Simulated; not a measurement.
Charge is removed step by step from the 3d5/2 level of Ds, starting from [Ar] 3d(3/2: 4, 5/2: 6) 4s2 4p6 4d10 4f14 5s2 5p6 5d10 5f14 6s2 6p6 6d9 7s1. All-electron calculation, Dirac Kohn-Sham, PBE, spin-unpolarised, spherical densities, point nucleus; open shells fill j = l - 1/2 first. Program: a radial shooting solver on a logarithmic mesh with Libxc functionals.

removed (e)	E - E(0) (eV)	eigenvalue (eV)	E minus straight line (eV)
0	0.000	-5786.9	0.000
0.125	724.29	-5801.8	-6.557
0.25	1450.4	-5816.7	-11.256
0.375	2178.5	-5831.6	-14.088
0.5	2908.4	-5846.7	-15.046
0.625	3640.1	-5861.7	-14.123
0.75	4373.8	-5876.9	-11.312
0.875	5109.3	-5892.0	-6.606
1	5846.8	-5907.3	0.000

Removing the whole electron costs 5846.8 eV by Delta-SCF, against 5786.9 eV from minus the eigenvalue at the starting occupation. Slater's transition state (half an electron removed) gives 5846.7 eV. Integrating minus the eigenvalue over the occupation (Janak's theorem) gives 5846.8 eV. The mean slope of the eigenvalue, de/dn, is 120 eV per electron.

Time and hardware: 9 timed runs behind this took 0.29 to 0.31 s of wall time each (median 0.3 s), on one thread (processor not recorded).
